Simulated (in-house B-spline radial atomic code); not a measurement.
Ionisation energies along the 47-electron series, configuration [Kr] 4d10 4f1, as differences of self-consistent energies. NIST's values go from ground level to ground level; the uncertainty of those that are theory runs from under 0.1 % in few-electron ions to several per cent in heavy many-electron ones. Computed with a B-spline radial code for spherical atoms: non-relativistic Hartree-Fock, average of the configuration, point nuclei.

This level leaves out relativity, spin-orbit splitting included, which matters for heavy ions.

| ion | configuration after | ionisation energy (eV) | IE/(q+1)² (eV) | -ε less Coulomb ΔSCF (eV) | tabulated value (eV) | computed minus tabulated (eV) |
| --- | --- | --- | --- | --- | --- | --- |
| Pb35+ | [Kr] 4d10 | 1415.5 | 1.0922 | 2.2026 | 1430 | -14.5 |
| Bi36+ | [Kr] 4d10 | ? | ? | ? | ? | ? |
| Po37+ | [Kr] 4d10 | 1564.8 | 1.0837 | 2.232 | 1570 | -5.2 |
| At38+ | [Kr] 4d10 | 1642.0 | 1.0796 | 2.2458 | 1650 | -8.0 |
| Rn39+ | [Kr] 4d10 | 1721.0 | 1.0756 | 2.259 | 1720 | 1.0 |
| Fr40+ | [Kr] 4d10 | 1801.6 | 1.0718 | 2.2716 | 1810 | -8.4 |
| Ra41+ | [Kr] 4d10 | 1884.0 | 1.0681 | 2.2838 | 1880 | 4.0 |
| Ac42+ | [Kr] 4d10 | ? | ? | ? | ? | ? |
| Th43+ | [Kr] 4d10 | 2054.0 | 1.061 | 2.3066 | 2060 | -6.0 |
| Pa44+ | [Kr] 4d10 | ? | ? | ? | ? | ? |
| U45+ | [Kr] 4d10 | 2230.9 | 1.0543 | 2.3278 | 2220 | 10.9 |
| Np46+ | [Kr] 4d10 | 2321.9 | 1.0511 | 2.3378 | 2310 | 11.9 |

**Question.** Fill in the row of Bi36+.

**Answer.** ionisation energy (eV): 1489.3; IE/(q+1)² (eV): 1.0879; -ε less Coulomb ΔSCF (eV): 2.2176; tabulated value (eV): 1500; computed minus tabulated (eV): -10.7.

**Question.** Fill in the row of Ac42+.

**Answer.** ionisation energy (eV): 1968.2; IE/(q+1)² (eV): 1.0644; -ε less Coulomb ΔSCF (eV): 2.2954; tabulated value (eV): 1970; computed minus tabulated (eV): -1.8.

**Question.** Fill in the row of Pa44+.

**Answer.** ionisation energy (eV): 2141.6; IE/(q+1)² (eV): 1.0576; -ε less Coulomb ΔSCF (eV): 2.3174; tabulated value (eV): 2130; computed minus tabulated (eV): 11.6.

Run times: 24 timed runs behind this needed 0.04 to 0.09 s of wall time each (median 0.05 s), on one thread (processor not recorded).
